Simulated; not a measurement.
Results of a calculation; reference values are marked as such.
All-electron atom: Dy+ in [Xe] 4f10 6s1. Code: a radial shooting solver on a logarithmic mesh with Libxc functionals. Model: Dirac Kohn-Sham, RPBE, spin-unpolarised, spherical densities, point nucleus; open shells fill j = l - 1/2 first.

Normalised radial functions P(r) = r R(r) (large component), r in bohr:

r           5p1/2
0.003537   0.0156
0.004793   0.0233
0.006548   0.0356
0.008874   0.0536
0.01212    0.0804
0.01643    0.1159
0.02245    0.1602
0.03042    0.2023
0.04123    0.2235
0.05633    0.1897
0.07634    0.0717
0.1043    -0.1263
0.1413    -0.2967
0.1916    -0.2782
0.2617     0.0241
0.3547     0.3947
0.4845     0.4327
0.6567    -0.0247
0.89      -0.6358
1.216     -0.9468
1.648     -0.8079
2.251     -0.4467
3.051     -0.1648
4.168     -0.0357
5.649     -0.0042
7.656     -0.0002
10.46     0.0000

5p1/2: eigenvalue -35.079 eV, 3 radial nodes at r = 0.0863, 0.257, 0.649 bohr, <r> = 1.47 bohr, 90 % of the charge inside 2.16 bohr.

Cost: the calculation behind this needed 0.25 s on one thread (processor not recorded).
